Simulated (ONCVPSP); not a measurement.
## plutonium: ONCV pseudisation with PBEsol, scalar-relativistic reference atom.

The input file (ONCVPSP 4.0.1):

```
# ATOM AND REFERENCE CONFIGURATION
# atsym  z   nc   nv     iexc    psfile
  Pu 94.00   13    5  -116133      upf
#
#   n    l    f
    1    0    2.00
    2    0    2.00
    2    1    6.00
    3    0    2.00
    3    1    6.00
    3    2   10.00
    4    0    2.00
    4    1    6.00
    4    2   10.00
    4    3   14.00
    5    0    2.00
    5    1    6.00
    5    2   10.00
    5    3    5.50
    6    0    2.00
    6    1    6.00
    6    2    0.50
    7    0    2.00
#
# PSEUDOPOTENTIAL AND OPTIMIZATION
# lmax
    3
#
#   l,   rc,      ep,       ncon, nbas, qcut
    0    2.35    0.00    4    8    4.70
    1    1.80    0.00    4    7    4.90
    2    4.00    0.00    4    9    3.40
    3    1.60    0.00    3    7   10.20
#
# LOCAL POTENTIAL
# lloc, lpopt,  rc(5),   dvloc0
    4    5    1.10    0.00
#
# VANDERBILT-KLEINMAN-BYLANDER PROJECTORs
# l, nproj, debl
    0    2    3.90
    1    3    3.60
    2    2    0.60
    3    2    0.90
#
# MODEL CORE CHARGE
# icmod, fcfact, rcfact
    3    2.50    1.10
#
# LOG DERIVATIVE ANALYSIS
# epsh1, epsh2, depsh
   -3.00    5.00    0.02
#
# OUTPUT GRID
# rlmax, drl
    6.00    0.01
#
# TEST CONFIGURATIONS
# ncnf
    4
# nvcnf
#   n    l    f
    5
    5    3    6.00
    6    0    2.00
    6    1    6.00
    6    2    0.00
    7    0    2.00
#
    5
    5    3    6.00
    6    0    2.00
    6    1    6.00
    6    2    0.00
    7    0    1.00
#
    5
    5    3    6.00
    6    0    2.00
    6    1    6.00
    6    2    0.00
    7    0    0.00
#
    5
    5    3    6.00
    6    0    1.00
    6    1    6.00
    6    2    0.00
    7    0    2.00
#
```

Command:

```bash
oncvpsp.x < Pu.dat > Pu.out
```

Resulting log (shortened: citation, most of the input echo, consistency checks and plot data are left out):

```
ONCVPSP  (Optimized Norm-Conservinng Vanderbilt PSeudopotential)
scalar-relativistic version 4.0.1

#   n    l    f        energy (Ha)
    1    0    2.00    -4.4971353E+03
    2    0    2.00    -8.4781951E+02
    2    1    6.00    -6.9836560E+02
    3    0    2.00    -2.1555303E+02
    3    1    6.00    -1.7431718E+02
    3    2   10.00    -1.3988020E+02
    4    0    2.00    -5.5618808E+01
    4    1    6.00    -4.2170488E+01
    4    2   10.00    -2.9098331E+01
    4    3   14.00    -1.5387569E+01
    5    0    2.00    -1.2477051E+01
    5    1    6.00    -8.2706858E+00
    5    2   10.00    -3.9681355E+00
    5    3    5.50    -1.3022491E-01
    6    0    2.00    -1.8580257E+00
    6    1    6.00    -8.6600048E-01
    6    2    0.50    -6.5466470E-02
    7    0    2.00    -1.5311502E-01

Reference configufation results
  iterations    34
  all-electron total energy (Ha)   -2.95639088D+04

Begin loop to  construct optimized pseudo wave functions
and semi-local pseudopoentials for all angular momenta

Calculating optimized projector #   1

 for l=   0

    Fraction of norm inside rc  0.966522
    Optimizing pswf for qcut=   4.70 a_B^-1,  ecut=  11.06 Ha
    Residual kinetic energy error=  2.88D-05 Ha

    Energy error per electron        Cutoff
         Ha          eV             Ha
         0.01000     0.27211        5.70
         0.00100     0.02721        8.30
         0.00010     0.00272       10.04
         0.00001     0.00027       21.54

Calculating optimized projector #   2

 for l=   0

    Fraction of norm inside rc  0.080473
    Optimizing pswf for qcut=   4.70 a_B^-1,  ecut=  11.06 Ha
    Residual kinetic energy error=  3.87D-05 Ha

    Energy error per electron        Cutoff
         Ha          eV             Ha
         0.01000     0.27211        2.94
         0.00100     0.02721        8.06
         0.00010     0.00272       10.24
         0.00001     0.00027       18.29

   Wellstate for l =  1  n =  8
     eigenvalue =   2.7340
     asymptotic potential =   3.2340
     half-point radius =  3.2727

   Wellstate for l =  1  n =  9
     eigenvalue =   6.3340
     asymptotic potential =   6.8340
     half-point radius =  3.0556

Calculating optimized projector #   1

 for l=   1

    Fraction of norm inside rc  0.574737
    Optimizing pswf for qcut=   4.89 a_B^-1,  ecut=  11.96 Ha
    Residual kinetic energy error=  3.02D-03 Ha

    Energy error per electron        Cutoff
         Ha          eV             Ha
         0.01000     0.27211        9.63
         0.00100     0.02721       21.71
         0.00010     0.00272       42.51
         0.00001     0.00027       49.60

Calculating optimized projector #   2

 for l=   1

    Fraction of norm inside rc  0.092580
    Optimizing pswf for qcut=   4.89 a_B^-1,  ecut=  11.96 Ha
    Residual kinetic energy error=  8.61D-03 Ha

    Energy error per electron        Cutoff
         Ha          eV             Ha
         0.01000     0.27211       11.68
         0.00100     0.02721       23.74
         0.00010     0.00272       45.30
         0.00001     0.00027       52.93

Calculating optimized projector #   3

 for l=   1

    Fraction of norm inside rc  0.097762
    Optimizing pswf for qcut=   4.89 a_B^-1,  ecut=  11.96 Ha
    Residual kinetic energy error=  1.05D-01 Ha

    Energy error per electron        Cutoff
         Ha          eV             Ha
         0.01000     0.27211       17.54
         0.00100     0.02721       46.56
         0.00010     0.00272       78.89
         0.00001     0.00027       88.43

   Wellstate for l =  2  n =  8
     eigenvalue =   0.5345
     asymptotic potential =   1.0345
     half-point radius =  8.8920

Calculating optimized projector #   1

 for l=   2

    Fraction of norm inside rc  0.716056
    Optimizing pswf for qcut=   3.40 a_B^-1,  ecut=   5.78 Ha
    Residual kinetic energy error=  4.35D-06 Ha

    Energy error per electron        Cutoff
         Ha          eV             Ha
         0.01000     0.27211        3.01
         0.00100     0.02721        4.00
         0.00010     0.00272        4.90
         0.00001     0.00027        5.71

Calculating optimized projector #   2

 for l=   2

    Fraction of norm inside rc  0.201740
    Optimizing pswf for qcut=   3.40 a_B^-1,  ecut=   5.78 Ha
    Residual kinetic energy error=  2.32D-05 Ha

    Energy error per electron        Cutoff
         Ha          eV             Ha
         0.01000     0.27211        3.31
         0.00100     0.02721        4.45
         0.00010     0.00272        5.31
         0.00001     0.00027        6.58

   Wellstate for l =  3  n =  6
     eigenvalue =   0.7698
     asymptotic potential =   1.2698
     half-point radius =  4.2805

Calculating optimized projector #   1

 for l=   3

    Fraction of norm inside rc  0.715930
    Optimizing pswf for qcut=  10.19 a_B^-1,  ecut=  51.92 Ha
    Residual kinetic energy error=  3.60D-06 Ha

    Energy error per electron        Cutoff
         Ha          eV             Ha
         0.01000     0.27211       34.85
         0.00100     0.02721       41.24
         0.00010     0.00272       45.80
         0.00001     0.00027       49.67

Calculating optimized projector #   2

 for l=   3

    Fraction of norm inside rc  0.092700
    Optimizing pswf for qcut=  10.19 a_B^-1,  ecut=  51.92 Ha
    Residual kinetic energy error=  1.70D-06 Ha

    Energy error per electron        Cutoff
         Ha          eV             Ha
         0.01000     0.27211       31.25
         0.00100     0.02721       38.73
         0.00010     0.00272       44.52
         0.00001     0.00027       48.75

Construct Vanderbilt / Kleinmman-Bylander projectors

B matrix Hermiticity error, ll=   0
   1   2    1.7143E-04

  Orthonormal projector coefficients  1.5366E+01  1.2859E+00

B matrix Hermiticity error, ll=   1
   1   2   -4.8944E-04
   1   3    8.0388E-04
   2   3    3.3332E-04

  Orthonormal projector coefficients  1.9684E+01  4.8974E+00  8.5288E-01

B matrix Hermiticity error, ll=   2
   1   2   -2.3846E-05

  Orthonormal projector coefficients  4.2887E+00 -5.8804E-01

B matrix Hermiticity error, ll=   3
   1   2    1.4706E-04

  Orthonormal projector coefficients -3.4600E+00 -2.1456E+00

Model core correction analysis
  based on d2Exc/dn_idn_j

d2excae - all-electron derivatives

   -1.456300D-02   -1.517378D-02   -1.201200D-02   -4.597936D-03
   -2.608245D-03
   -1.517357D-02   -2.156204D-02   -1.723208D-02   -4.207136D-03
   -1.358112D-03
   -1.201177D-02   -1.723204D-02   -1.915570D-02   -8.611877D-03
   -3.282716D-03
   -4.597651D-03   -4.207093D-03   -8.611727D-03   -1.654476D-02
   -1.767114D-02
   -2.607671D-03   -1.358019D-03   -3.282190D-03   -1.766581D-02
   -2.397374D-02

d2excps - pseudofunction derivatives with no core correction

   -2.858692D-02   -2.575839D-02   -1.673817D-02   -5.019876D-03
   -3.405689D-03
   -2.575784D-02   -3.013889D-02   -1.842271D-02   -4.265514D-03
   -2.280279D-03
   -1.673828D-02   -1.842275D-02   -2.068302D-02   -8.762339D-03
   -3.383724D-03
   -5.019596D-03   -4.265454D-03   -8.762119D-03   -1.716885D-02
   -1.797005D-02
   -3.405177D-03   -2.280466D-03   -3.383187D-03   -1.796477D-02
   -2.404942D-02

rms 2nd derivative error    4.682366E-03

rmatch, rhocmatch    1.1264    7.2887

Teter function model core charge with specified parameters

d2excps - pseudofunction derivatives with core correction

   -2.420760D-02   -2.241936D-02   -1.569143D-02   -4.935006D-03
   -3.121766D-03
   -2.241944D-02   -2.324876D-02   -1.762660D-02   -4.213568D-03
   -1.627146D-03
   -1.569133D-02   -1.762646D-02   -2.051070D-02   -8.762150D-03
   -3.309619D-03
   -4.934707D-03   -4.213501D-03   -8.761935D-03   -1.717278D-02
   -1.796413D-02
   -3.121218D-03   -1.627055D-03   -3.309082D-03   -1.795886D-02
   -2.398757D-02

rms 2nd derivative error    3.043692E-03

Pseudoatom total energy  -71.287513

Diagnostic tests using Vanderbilt-Kleinman-Bylander pseudopotentials
  1 or more projectors used as specified by nproj input data

   l    rcore       rmatch      e in        delta e   norm test  slope test

   0   2.3510088   2.4223905  -1.8580257   0.0000012   1.0001679   1.0001588
   0   2.3510088   2.4223905  -0.1531150   0.0000013   1.0000248   1.0000201

   1   1.8069374   1.8617999  -0.8660005  -0.0000060   1.0001131   1.0001337
   1   1.8069374   1.8617999   2.7339995   0.0000451   1.0004339   1.0004339
   1   1.8069374   1.8617999   6.3339995   0.0002616   1.0004250   1.0004250

   2   4.0038199   4.1253846  -0.0654665  -0.0000002   1.0000277   1.0000283
   2   4.0038199   4.1253846   0.5345335   0.0000026   1.0000607   1.0000607

   3   1.6031844   1.6518606  -0.1302249  -0.0000310   1.0001669   1.0000972
   3   1.6031844   1.6518606   0.7697751  -0.0000102   1.0003972   1.0003972

 Testing for bound ghosts
   n   l    E NL Schr. Eq   E Basis Diag.   E Cutoff

       0                       -8.348906     47.96  WARNING - GHOST(-)
   1   0       -1.858024       -1.858024     47.96
   2   0       -0.153114       -0.135795     47.96

   2   1       -0.866006       -0.865667     92.52

       2                       -1.215673     27.65  WARNING - GHOST(-)
   3   2       -0.065467       -0.065233     27.65

   4   3       -0.130256       -0.127348    115.25

 Testing for highly-localized positive-energy ghosts
       l    <radius>/rc     E Basis Diag.   E Cutoff

       1        0.277518        4.528055     92.52  WARNING - GHOST(+)

Test configuration 0

   n   l     f        eae           eps        diff
   1   0  2.0000-4497.13528679
   2   0  2.0000 -847.81951452
   2   1  6.0000 -698.36560247
   3   0  2.0000 -215.55302537
   3   1  6.0000 -174.31718145
   3   2 10.0000 -139.88020112
   4   0  2.0000  -55.61880844
   4   1  6.0000  -42.17048848
   4   2 10.0000  -29.09833119
   4   3 14.0000  -15.38756939
   5   0  2.0000  -12.47705059
   5   1  6.0000   -8.27068584
   5   2 10.0000   -3.96813553
   5   3  5.5000   -0.13022491   -0.13025595   -3.10D-05
   6   0  2.0000   -1.85802570   -1.85802446    1.24D-06
   6   1  6.0000   -0.86600048   -0.86600649   -6.01D-06
   6   2  0.5000   -0.06546647   -0.06546662   -1.50D-07
   7   0  2.0000   -0.15311502   -0.15311375    1.27D-06

    Total energies and differences
      AE_ref= -2.95639088D+04  AE_tst= -2.95639088D+04  dif=  0.00D+00
      PS_ref= -7.12875127D+01  PS_tst= -7.12875127D+01  dif=  2.84D-14
      PSP excitation error= -2.84D-14

Test configuration 1

   n   l     f        eae           eps        diff
   1   0  2.0000-4497.06217032
   2   0  2.0000 -847.74296086
   2   1  6.0000 -698.28929059
   3   0  2.0000 -215.47194509
   3   1  6.0000 -174.23610172
   3   2 10.0000 -139.79936521
   4   0  2.0000  -55.53826321
   4   1  6.0000  -42.09007681
   4   2 10.0000  -29.01792127
   4   3 14.0000  -15.30668752
   5   0  2.0000  -12.39726927
   5   1  6.0000   -8.19224309
   5   2 10.0000   -3.89289157
   5   3  6.0000   -0.07340795   -0.07285199    5.56D-04
   6   0  2.0000   -1.80368640   -1.79959151    4.09D-03
   6   1  6.0000   -0.82369776   -0.82359589    1.02D-04
   7   0  2.0000   -0.14272703   -0.14262641    1.01D-04

    Total energies and differences
      AE_ref= -2.95639088D+04  AE_tst= -2.95639316D+04  dif= -2.29D-02
      PS_ref= -7.12875127D+01  PS_tst= -7.13091978D+01  dif= -2.17D-02
      PSP excitation error= -1.19D-03

Test configuration 2

   n   l     f        eae           eps        diff
   1   0  2.0000-4497.28828682
   2   0  2.0000 -847.96797406
   2   1  6.0000 -698.51434802
   3   0  2.0000 -215.69594132
   3   1  6.0000 -174.46009749
   3   2 10.0000 -140.02339843
   4   0  2.0000  -55.76242275
   4   1  6.0000  -42.31426204
   4   2 10.0000  -29.24209795
   4   3 14.0000  -15.53075541
   5   0  2.0000  -12.62153089
   5   1  6.0000   -8.41675063
   5   2 10.0000   -4.11794573
   5   3  6.0000   -0.29941581   -0.29882447    5.91D-04
   6   0  2.0000   -2.03221914   -2.02754828    4.67D-03
   6   1  6.0000   -1.05254680   -1.05205562    4.91D-04
   7   0  1.0000   -0.32826094   -0.32793298    3.28D-04

    Total energies and differences
      AE_ref= -2.95639088D+04  AE_tst= -2.95636980D+04  dif=  2.11D-01
      PS_ref= -7.12875127D+01  PS_tst= -7.10756253D+01  dif=  2.12D-01
      PSP excitation error= -1.15D-03

Test configuration 3

   n   l     f        eae           eps        diff
   1   0  2.0000-4497.55054525
   2   0  2.0000 -848.22868861
   2   1  6.0000 -698.77511090
   3   0  2.0000 -215.95529770
   3   1  6.0000 -174.71945034
   3   2 10.0000 -140.28280185
   4   0  2.0000  -56.02196453
   4   1  6.0000  -42.57382856
   4   2 10.0000  -29.50164730
   4   3 14.0000  -15.79016168
   5   0  2.0000  -12.88107620
   5   1  6.0000   -8.67656019
   5   2 10.0000   -4.37834871
   5   3  6.0000   -0.55964501   -0.55924906    3.96D-04
   6   0  2.0000   -2.29610051   -2.29103683    5.06D-03
   6   1  6.0000   -1.31474440   -1.31378030    9.64D-04

    Total energies and differences
      AE_ref= -2.95639088D+04  AE_tst= -2.95632699D+04  dif=  6.39D-01
      PS_ref= -7.12875127D+01  PS_tst= -7.06476830D+01  dif=  6.40D-01
      PSP excitation error= -9.89D-04

Test configuration 4

   n   l     f        eae           eps        diff
   1   0  2.0000-4497.49522792
   2   0  2.0000 -848.16503001
   2   1  6.0000 -698.71164395
   3   0  2.0000 -215.88571089
   3   1  6.0000 -174.64984078
   3   2 10.0000 -140.21332942
   4   0  2.0000  -55.95293920
   4   1  6.0000  -42.50481252
   4   2 10.0000  -29.43246202
   4   3 14.0000  -15.72035877
   5   0  2.0000  -12.80999136
   5   1  6.0000   -8.60543320
   5   2 10.0000   -4.30552699
   5   3  6.0000   -0.46152399   -0.46771497   -6.19D-03
   6   0  1.0000   -2.19443432   -2.19829595   -3.86D-03
   6   1  6.0000   -1.18879180   -1.18729004    1.50D-03
   7   0  2.0000   -0.37924501   -0.37908303    1.62D-04

    Total energies and differences
      AE_ref= -2.95639088D+04  AE_tst= -2.95619413D+04  dif=  1.97D+00
      PS_ref= -7.12875127D+01  PS_tst= -6.93173275D+01  dif=  1.97D+00
      PSP excitation error= -2.72D-03
```

Note: ghosts flagged at negative energy: s at -227.2 eV, d at -33.1 eV; GHOST(+) flagged for p at 123.2 eV. A true bound ghost makes a file unfit for plane-wave use.

The run took about 9.2 s on one core of a shared server CPU.
